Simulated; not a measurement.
Results of a calculation; reference values are marked as such.
Species: Bk I. Configuration: [Rn] 5f9 7s2. Level of theory: scalar-relativistic Kohn-Sham, PBE, spin-unpolarised, spherical densities, finite nucleus; Fermi nuclear charge, rms radius 5.82 fm (estimated from 0.836 A^(1/3) + 0.57 fm) (a radial shooting solver on a logarithmic mesh with Libxc functionals).

Local quantities along the radius. ELF = 1/(1 + alpha^2) is the electron localisation function; alpha = (tau - tau_W)/tau_unif compares the Pauli kinetic energy density with that of the uniform gas. tau is taken from the large components.

```
   r/bohr * ELF (the largest magnitude, 1, reaches the edge; | marks zero)
0.0008552 |                                                      *
 0.001206 |                                                      *
 0.001688 |                                                      *
 0.002362 |                                                      *
 0.003305 |                                                      *
 0.004625 |                                                      *
 0.006524 |                                                    *
  0.00913 |                                              *
  0.01278 |                            *
  0.01788 |                 *
  0.02522 |                            *
  0.03529 |                                        *
  0.04938 |                                 *
   0.0691 |                  *
  0.09669 |                                *
   0.1364 |                                  *
   0.1909 |                *
   0.2671 |                                    *
   0.3737 |                             *
   0.5272 |                   *
   0.7377 |                                  *
    1.032 |                      *
    1.445 |                           *
    2.021 |                     *
    2.851 |       *
     3.99 |                    *
    5.583 |                                            *
    7.813 |                                            *
    11.02 |              *
```

On this mesh the ELF has minima near r = 0.018, 0.069, 0.19, 0.44, 1.0, 2.9 bohr, which separate the shells, and maxima near 0.035 (0.74), 0.12 (0.70), 0.32 (0.70), 0.74 (0.63), 1.7 (0.51), 6.6 (0.86).

Self-consistent cycle (total energy in hartree, residual of the potential): 1: -32046.28011, 1e+01; 2: -32049.43941, 6e+00; 3: -32048.55399, 2e+00; 4: -32048.09695, 3e-01; 5: -32048.10606, 1e-01; 6: -32048.11763, 2e-02; 7: -32048.11875, 4e-03; 8: -32048.11877, 2e-03; 9: -32048.11878, 2e-04; 10: -32048.11878, 6e-05; 11: -32048.11878, 1e-06; 12: -32048.11878, 1e-07; 13: -32048.11878, 2e-07; 14: -32048.11878, 7e-08; 15: -32048.11878, 2e-08.

The run behind this took 0.27 s of wall time on one thread of Arm Neoverse N1. The host was shared, so the time is rough.
